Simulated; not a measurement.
Gas-phase electronic energies from the program, PBE0-D4/def2-TZVP geometries. CCSD(T)/CBS is the MP2 limit (def2-TZVPP, def2-QZVPP) plus CCSD(T) − MP2 in def2-TZVPP, frozen cores. Functionals use def2-TZVPP. For Se outer-core shells are correlated without core-valence functions, which leaves a few kJ/mol of doubt a bond. Scalar relativity is left out up to krypton. One conformer a species, not always the lowest.

Reaction (formal exchange of groups at the Se–B bond): `CB(C)[SeH]` + `CO[SiH2]F` → `F[SiH2]OC[SeH]` + `CBC`

| level | ΔE (kcal/mol) |
| --- | --- |
| BLYP | 28.9 |
| r2SCAN | 30.7 |

Task: What does CCSD(T)/CBS give? (Estimate.)

Result: The calculation gave: +31.1 kcal/mol. The listed levels differ from it by -2.2, -0.4 kcal/mol.

Task: What do rigid-rotor, harmonic-oscillator terms from PBE0-D4/def2-TZVP frequencies (298.15 K, 1 bar) make of the CCSD(T)/CBS value? (Estimate.)

Result: The calculation gave: ΔZPE = -1.8 kcal/mol, ΔH = +29.3 kcal/mol, ΔS = -7 J/(mol·K), ΔG = +29.9 kcal/mol. Modes under 50 cm⁻¹ make the entropy rough.

Largest T1 diagnostic among the species: 0.011.

In def2-TZVPP, CCSD(T) changes the Hartree–Fock value by +0.8 kcal/mol (the triples alone add +0.1 kcal/mol) and MP2 changes it by +1.7 kcal/mol. Leaving LDA and LC-ωPBE aside and taking each functional with its dispersion term where it has one, the values, not all of them listed here, spread over 3.2 kcal/mol, from BLYP-D4 to PBE-QIDH.

CCSD(T)/CBS has its own doubt, a few kJ/mol and more with outer-core shells, so smaller differences from it don't rank the levels.

Wall times of runs on species here (9 to 11 atoms): BLYP-D4/def2-TZVPP single point (4 runs), 1.8 to 2.4 s each; PBE0-D4/def2-TZVPP single point (4 runs), 2.4 to 3.4 s each; PBE0-D4/def2-TZVP relaxation (4 runs), 31 to 52 s each; PBE0-D4/def2-TZVP vibrational analysis (4 runs), 88 s to 2.2 min each. They ran on 2 to 4 threads of Arm Neoverse V2 or Intel Xeon Platinum 8488C (where recorded). Some hosts were shared, so the times are rough. The program was a development build.
